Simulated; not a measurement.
Values are calculated unless marked as measured or tabulated.
As V, configuration [Ar] 3d9 4s1 4f1 (not the ground configuration).

Level of theory: scalar-relativistic Kohn-Sham, PBE, spin-polarised, spherical densities, finite nucleus; open shells are filled with parallel spins first; Fermi nuclear charge, rms radius 4.0968 fm (a radial shooting solver on a logarithmic mesh with Libxc functionals).

Energy parts (eV):
total: -61333.186
kinetic: 62520.676
electron-nucleus: -145861.283
Hartree: 24223.227
exchange-correlation: -2215.806

Orbitals (lengths in bohr, moments of r in powers of bohr; <r^-3> diverges for s and p1/2):
orbital  occ.  eigenvalue (eV)       <r^4>   <r^-3>
1s up       1        -11792.90  0.00001999        -
1s down     1        -11792.78  0.00001999        -
2s up       1        -1560.658    0.004069        -
2s down     1        -1559.668    0.004062        -
2p up       3        -1377.508    0.002972     1106
2p down     3        -1376.744    0.002966     1107
3s up       1        -260.7835      0.2586        -
3s down     1        -259.0770      0.2584        -
3p up       3        -203.8611      0.3160    157.9
3p down     3        -202.1344      0.3152    157.6
3d up       5        -110.0952      0.5427    18.24
3d down     4        -108.2375      0.5371    18.24
4s up       1         -66.2064       11.95        -
4s down     0         -63.5550       11.50        -
4f up       1         -19.6800       219.2  0.07677

The highest occupied level is 4f up at -19.680 eV. The configuration is held as typed, so some empty levels lie below it. Summed over all electrons, <r^2> = 23.07 bohr^2, which gives a Langevin (diamagnetic) susceptibility term of -18.3 x 10^-6 cm^3/mol. The density falls to 0.001 e/bohr^3 at r = 4.13 bohr. The electron density at the nucleus is 3.601e+04 e/bohr^3 (large components only). Spin moment in Bohr magnetons: 3. The spin density at the nucleus is 37.51 e/bohr^3 (1s 0.20, 2s -1.18, 3s 0.55, 4s 37.94).

The calculation behind this needed 0.16 s of wall time on one thread (processor not recorded).
